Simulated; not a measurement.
The terbium ion Tb2+, 63 electrons, occupied as [Xe] 4f9.

All-electron calculation, scalar-relativistic Kohn-Sham, exchange-only PBE, spin-polarised, spherical densities, point nucleus; open shells are filled with parallel spins first (spin-orbit coupling, left out, can overturn this in heavy ions). Program: a radial shooting solver on a logarithmic mesh with Libxc functionals.

Energy parts (Ry):
| part | energy |
|---|---|
| total | -23409.6174 |
| kinetic | 25205.2941 |
| electron-nucleus | -57163.1006 |
| Hartree | 9052.3358 |
| exchange | -504.1467 |

Orbitals (lengths in bohr, moments of r in powers of bohr; r(90%) holds 90 % of the orbital's charge):
orbital  occ.  eigenvalue (Ry)      <r>  r(90%)      <r^4>
1s up       1        -3812.821  0.02150  0.0389  1.063e-06
1s down     1        -3812.821  0.02150  0.0389  1.063e-06
2s up       1        -632.7890  0.09149   0.142  0.0001681
2s down     1        -632.7863  0.09149   0.142  0.0001681
2p up       3        -562.3559  0.08088   0.132  0.0001261
2p down     3        -562.3540  0.08088   0.132  0.0001261
3s up       1        -141.0883   0.2394   0.351   0.006472
3s down     1        -140.9466   0.2393   0.351   0.006455
3p up       3        -119.3730   0.2382   0.356   0.006800
3p down     3        -119.2317   0.2380   0.356   0.006777
3d up       5        -91.08004   0.2166   0.337   0.005405
3d down     5        -90.97208   0.2164   0.337   0.005379
4s up       1        -28.79452   0.5415   0.778     0.1595
4s down     1        -28.46171   0.5415   0.778     0.1595
4p up       3        -21.64756   0.5738   0.835     0.2101
4p down     3        -21.31696   0.5738   0.835     0.2104
4d up       5        -11.84456   0.6239   0.938     0.3335
4d down     5        -11.51653   0.6245   0.940     0.3366
4f up       7         -1.26174   0.8803    1.54      3.465
4f down     2         -0.97628   0.9419    1.69      5.876
5s up       1         -4.50080    1.319    1.90      5.722
5s down     1         -4.31981    1.337    1.93      6.078
5p up       3         -2.81304    1.555    2.29      11.86
5p down     3         -2.68105    1.586    2.34      12.95

The highest occupied level is 4f down at -13.283 eV. Spin moment in Bohr magnetons: 5. Summed over all electrons, <r^2> = 39.22 bohr^2, which gives a Langevin (diamagnetic) susceptibility term of -31.1 x 10^-6 cm^3/mol. For comparison, the ionisation energy in NIST's Atomic Spectra Database is 21.82 eV (semi-empirical). In exact Kohn-Sham theory the highest level is minus the ionisation energy, but local and semilocal functionals leave it too shallow, through self-interaction and a potential that decays too fast; potentials with the right tail come closer. The density falls to 0.001 e/bohr^3 at r = 3.46 bohr.

Cost: the run behind this took 0.19 s of wall time on one thread (processor not recorded).
